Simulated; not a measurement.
Results of a calculation; reference values are marked as such.
Spin polarisation of the 5f13 shell in No3+. Start: [Rn] 5f(up 6.5, down 6.5); electrons of 5f are moved from spin down to spin up, other shells keep equal spins. Level of theory: scalar-relativistic Kohn-Sham, BLYP, spin-polarised, spherical densities, point nucleus (a radial shooting solver on a logarithmic mesh with Libxc functionals). Estimate the energy gained and the exchange splitting at a moment of 1 Bohr magnetons.

Answer. At moment 1 the spin-polarisation energy is -0.152 eV and the 5f exchange splitting 0.607 eV, that is 0.607 eV per Bohr magneton; E = -I m^2/4 would give I = 0.607 eV.

Cost: of two timed runs behind this, the shorter took 0.51 s of wall time and the longer 0.52 s, on one thread (processor not recorded).
